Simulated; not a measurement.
One change: `CBNC=[Se]` becomes `CNC=[Se]`.

PBE0-D4/def2-TZVP geometries, multiplicity 1. Each molecule was computed in one conformer, which needn't be the lowest.

Scalar relativity is left out up to krypton.

| property | `CBNC=[Se]` |
| --- | --- |
| HOMO energy (B3LYP/def2-TZVPP) / eV | -6.02 |
| HOMO energy (PBE/def2-TZVPP) / eV | -5.16 |
| size of the dipole moment (PBE/def2-TZVPP) / D | 2.58 |
| LUMO energy (ωB97M-V/def2-TZVPP) / eV | -0.22 |
| size of the dipole moment (ωB97M-V/def2-TZVPP) / D | 2.90 |
| LUMO energy (PBE/def2-TZVPP) / eV | -3.06 |

Task: What does the change do to each property? (Estimate.)

Result: The calculation gave: 
| property | `CNC=[Se]` | shift |
| --- | --- | --- |
| HOMO energy (B3LYP/def2-TZVPP) / eV | -5.51 | 0.51 |
| HOMO energy (PBE/def2-TZVPP) / eV | -4.64 | 0.52 |
| size of the dipole moment (PBE/def2-TZVPP) / D | 4.73 | 2.15 |
| LUMO energy (ωB97M-V/def2-TZVPP) / eV | 1.02 | 1.24 |
| size of the dipole moment (ωB97M-V/def2-TZVPP) / D | 4.96 | 2.06 |
| LUMO energy (PBE/def2-TZVPP) / eV | -1.90 | 1.16 |

With PBE0 the HOMO rises by 0.51 eV and the LUMO rises by 1.17 eV, so the gap widens by about 0.66 eV. PBE moves the HOMO by 0.52 eV and ωB97M-V by 0.52 eV. Dipoles are sizes alone; their direction can turn.

B3LYP here is the variant with VWN-RPA as its local correlation; programs differ in this.

Spin–orbit coupling is left out; it splits and shifts lone-pair levels of the heavy atoms by tenths of an eV.

Positive LUMOs are unbound, so they and the gaps depend on the basis.

Wall times of runs on species here (9 to 11 atoms): PBE0-D4/def2-TZVPP single point (2 runs), 2.1 to 3 s each; wB97M-V/def2-TZVPP single point (2 runs), 7.5 to 12 s each; B97M-V/def2-TZVPP single point, 22 s; PBE0-D4/def2-TZVP relaxation (2 runs), 15 to 37 s each; PBE0-D4/def2-TZVP vibrational analysis, 7.5 min. They ran on 4 threads of Arm Neoverse V2 or Intel Xeon Platinum 8259CL (where recorded). Some hosts were shared, and the program was a development build.
